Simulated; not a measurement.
`[NH2][ZnH]` + `O[SiH2][SiH2][SnH3]` → `O[SiH2][SiH2][ZnH]` + `[NH2][SnH3]`  (redistribution)

Program: an electronic-structure code. Geometries: PBE0-D4/def2-TZVP. ΔE: electronic, gas phase. CBS: MP2 limit from def2 TZ/QZ plus the TZ coupled-cluster correction, frozen cores. Functionals use def2-TZVPP. B3LYP here is the variant with VWN-RPA as its local correlation; programs differ in this. def2 core potentials past Kr. For Sn outer-core shells are correlated without core-valence functions, which leaves a few kJ/mol of doubt a bond. Scalar relativity is left out up to krypton. Each species was taken in one conformer, which may not be the lowest.

`[NH2][ZnH]`:

```xyz
5

N     0.306    0.412   -0.659
Zn   -0.151   -0.548    0.814
H     0.257    1.419   -0.639
H     0.024    0.094   -1.575
H    -0.436   -1.377    2.059
```

`O[SiH2][SiH2][SnH3]`:

```xyz
12

O     1.310    0.544    1.897
Si    1.839    0.044    0.414
Si    0.114   -1.083   -0.705
Sn   -1.958    0.410   -0.459
H     0.473    1.012    1.930
H     3.020   -0.814    0.677
H     2.260    1.193   -0.440
H    -0.178   -2.403   -0.081
H     0.415   -1.291   -2.148
H    -2.071    1.556   -1.719
H    -1.802    1.295    1.006
H    -3.422   -0.461   -0.371
```

`O[SiH2][SiH2][ZnH]`:

```xyz
10

O     0.254    2.244    0.011
Si    0.392    0.949   -1.013
Si   -0.712   -0.963   -0.220
Zn   -0.058   -1.623    1.967
H     0.694    2.189    0.859
H    -0.181    1.418   -2.300
H     1.828    0.599   -1.233
H    -2.186   -0.723   -0.275
H    -0.418   -2.058   -1.195
H     0.388   -2.032    3.401
```

`[NH2][SnH3]`:

Z-matrix (Å, degrees):
```
Sn
N 1 2.032
H 1 1.717 2 113.4
H 1 1.704 2 105.9 3 -120.4
H 1 1.704 2 105.9 3 120.4
H 2 1.012 1 112.9 3 -61.0
H 2 1.012 1 112.9 3 60.8
```

```json
{"level": "LDA (SPW92)", "ΔE (kJ/mol)": "49.2", "difference from CCSD(T)/CBS": "7.8"}
{"level": "PBE-D4", "ΔE (kJ/mol)": "37.9", "difference from CCSD(T)/CBS": "-3.5"}
{"level": "revPBE-D4", "ΔE (kJ/mol)": "33.8", "difference from CCSD(T)/CBS": "-7.6"}
{"level": "PBE0-D4", "ΔE (kJ/mol)": "37.1", "difference from CCSD(T)/CBS": "-4.3"}
{"level": "B3LYP-D4", "ΔE (kJ/mol)": "36.9", "difference from CCSD(T)/CBS": "-4.5"}
{"level": "BHLYP-D4", "ΔE (kJ/mol)": "37.1", "difference from CCSD(T)/CBS": "-4.3"}
{"level": "PBE", "ΔE (kJ/mol)": "35.2", "difference from CCSD(T)/CBS": "-6.2"}
{"level": "revPBE", "ΔE (kJ/mol)": "30.1", "difference from CCSD(T)/CBS": "-11.3"}
{"level": "BLYP", "ΔE (kJ/mol)": "31.7", "difference from CCSD(T)/CBS": "-9.7"}
{"level": "PBE0", "ΔE (kJ/mol)": "34.6", "difference from CCSD(T)/CBS": "-6.8"}
{"level": "r2SCAN0", "ΔE (kJ/mol)": "38.3", "difference from CCSD(T)/CBS": "-3.1"}
{"level": "MP2/def2-SVP", "ΔE (kJ/mol)": "29.3", "difference from CCSD(T)/CBS": "-12.1"}
{"level": "CCSD/def2-SVP", "ΔE (kJ/mol)": "27.3", "difference from CCSD(T)/CBS": "-14.1"}
{"level": "CCSD(T)/def2-SVP", "ΔE (kJ/mol)": "26.9", "difference from CCSD(T)/CBS": "-14.5"}
{"level": "HF/def2-TZVPP", "ΔE (kJ/mol)": "23.9", "difference from CCSD(T)/CBS": "-17.5"}
{"level": "HF/def2-QZVPP", "ΔE (kJ/mol)": "25.5", "difference from CCSD(T)/CBS": "-15.9"}
{"level": "CCSD(T)/CBS", "ΔE (kJ/mol)": "41.4", "difference from CCSD(T)/CBS": "0"}
```

Largest T1 diagnostic among the species: 0.016.

At CCSD(T), def2-SVP lies −14.5 kJ/mol from the extrapolated value and def2-TZVPP −3.2 kJ/mol. The D4 term adds +4.4 kJ/mol with B3LYP and +2.5 kJ/mol with PBE0; it sums over pairs of atoms, weighted by their polarisabilities, and B3LYP, whose exchange is more repulsive, gets the larger term. Leaving LDA and LC-ωPBE aside and taking each functional with its dispersion term where it has one, the values, not all of them listed here, spread over 12.0 kJ/mol, from B97M-V to r2SCAN-D4. LDA lies +14.1 kJ/mol from PBE without D4.

Wall-clock times of runs on species here (5 to 12 atoms): revPBE-D4/def2-TZVPP single point (4 runs), 0.9 to 3.3 s each; LC-wPBE/def2-TZVPP single point (3 runs), 2 to 3.3 s each; CCSD(T)/def2-SVP single point (2 runs), 1.6 to 3.7 s each; r2SCAN-D4/def2-TZVPP single point (4 runs), 2.3 to 6 s each; PBE0-D4/def2-TZVP relaxation (4 runs), 9 to 51 s each; PBE0-D4/def2-TZVP vibrational analysis (4 runs), 24 s to 3 min each. They ran on 2 to 4 threads of Arm Neoverse V1 or Intel Xeon 6975P-C (where recorded). Some hosts were shared, and the program was a development build.
